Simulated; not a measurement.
Species: Ge29H30(Cl)6 nanodot, groups spread as far apart as possible, charge 0, multiplicity 1, gas phase. Level: PBE-D3(BJ)/def2-SVP.  1 Ha = 27.2114 eV.

```tsv
state (all at the geometry of the parent)	total energy (Ha)
parent, N electrons	-62994.87117
N − 1 electrons	-62994.60044
N + 1 electrons	-62994.93516
```

The Kohn–Sham HOMO–LUMO gap of the parent is 3.13 eV, and the atom farthest from the centroid lies 6.1 Å from it.

Question: Work out the vertical ionisation energy, the vertical electron affinity and the fundamental gap. Read what the fundamental gap exceeds the Kohn–Sham gap by as a charging energy e²/C, and give C and the radius of a conducting sphere of that capacitance.

Answer: IE = E(N − 1) − E(N) = 0.27073 Ha = 7.37 eV. EA = E(N) − E(N + 1) = 0.06399 Ha = 1.74 eV. Both are measured against an electron at rest far away. Fundamental gap IE − EA = 5.63 eV. The basis has no diffuse functions, which puts the anion too high, so the affinity is too small and the gap too large. Charging energy U = 5.63 − 3.13 = 2.50 eV. C = e²/U = 0.1602 aF·eV / 2.50 eV = 0.064 aF. A sphere has C = 4πε₀R, so R = 14.40 eV·Å / U = 5.8 Å, against 6.1 Å to the farthest nucleus. The reading is a model: it holds as far as a semilocal functional adds the electron as a classical charge, and a dielectric around the species lowers U.
